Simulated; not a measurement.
Reactions of `[SiH]Br`.

Program: an electronic-structure code. Geometries: PBE0-D4/def2-TZVP. ΔE: electronic, gas phase. CCSD(T)/CBS is the MP2 limit (def2-TZVPP, def2-QZVPP) plus CCSD(T) − MP2 in def2-TZVPP, frozen cores. This one scheme is used for every species, atoms too. Functionals use def2-TZVPP. B3LYP here is the variant with VWN-RPA as its local correlation; programs differ in this. No spin–orbit coupling; open shells (•) take unrestricted orbitals. Spin–orbit coupling would lower the free atoms: a little for F. Elements past krypton have def2 core potentials. For Br, Ga, In, Mg outer-core shells are correlated without core-valence functions, so the limit isn't a true one: a few kJ/mol of doubt a bond, and 10 to 20 or more in all where bonds break to atoms. Scalar relativity is left out up to krypton. Each species was taken in one conformer, which may not be the lowest.

```json
{"reaction": "`[SiH]Br` + `CBC` → `C[Si]Br` + `BC`", "CCSD(T)/CBS(def2) (kJ/mol)": "-1"}
{"reaction": "`[SiH]Br` + `[SH][GaH][SH]` → `S[Si]Br` + `[SH][GaH2]`", "CCSD(T)/CBS(def2) (kJ/mol)": "?"}
{"reaction": "`[SiH]Br` + `BN(C)C` → `CN(C)[SiH]` + `BBr`", "CCSD(T)/CBS(def2) (kJ/mol)": "72"}
{"reaction": "`[SiH]Br` + `NC(F)(F)[SiH3]` → `N[Si]Br` + `FC(F)[SiH3]`", "CCSD(T)/CBS(def2) (kJ/mol)": "?"}
{"reaction": "`[SiH]Br` + `[CH3][Mg][N](C)C` → `CN(C)[Si]Br` + `[CH3][MgH]`", "CCSD(T)/CBS(def2) (kJ/mol)": "-91"}
{"reaction": "`[SiH]Br` + `O[SiH2]N[SiH](O)Cl` → `O[Si]Br` + `O[SiH2]N[SiH2]Cl`", "CCSD(T)/CBS(def2) (kJ/mol)": "-52"}
{"reaction": "`[SiH]Br` + H₂S → `[SiH]S` + HBr", "CCSD(T)/CBS(def2) (kJ/mol)": "8"}
{"reaction": "`[SiH]Br` + F• → `[Si]Br`• + H–F", "CCSD(T)/CBS(def2) (kJ/mol)": "-273"}
{"reaction": "`[SiH]Br` + HCl → `[SiH]Cl` + HBr", "CCSD(T)/CBS(def2) (kJ/mol)": "3"}
{"reaction": "`[SiH]Br` + `C[O][In]([OH])[O]C(C)C` → `CC(C)O[SiH]` + `C[O][In]([OH])[Br]`", "CCSD(T)/CBS(def2) (kJ/mol)": "?"}
```

Task: Fill in the missing values. (An estimate is asked.)

Result: the program gave: `[SiH]Br` + `[SH][GaH][SH]` → `S[Si]Br` + `[SH][GaH2]`: -26.6 kJ/mol; `[SiH]Br` + `NC(F)(F)[SiH3]` → `N[Si]Br` + `FC(F)[SiH3]`: -160.8 kJ/mol; `[SiH]Br` + `C[O][In]([OH])[O]C(C)C` → `CC(C)O[SiH]` + `C[O][In]([OH])[Br]`: -112.5 kJ/mol.

Largest T1 diagnostic: 0.016, for `[SiH]S`.

Wall-clock times of runs on species here (2 to 19 atoms): PBE0-D4/def2-TZVPP single point (29 runs), 0.15 to 23 s each on 2 to 4 threads, plus one NVIDIA H100 GPU for 2 of the runs; CCSD(T)/def2-QZVPP single point (12 runs), 0.75 to 42 s each on 2 to 4 threads, plus one NVIDIA H100 GPU for 2 of the runs; PBE0-D4/def2-TZVP relaxation (29 runs), 0.6 to 75 s each on 2 to 4 threads, plus one NVIDIA H100 GPU for 3 of the runs; PBE0-D4/def2-TZVP vibrational analysis (25 runs), 1.2 s to 5 min each on 2 to 4 threads. They ran on various AMD EPYC, Arm Neoverse and Intel Xeon processors (where recorded). Some hosts and some GPUs were shared, and the program was a development build.
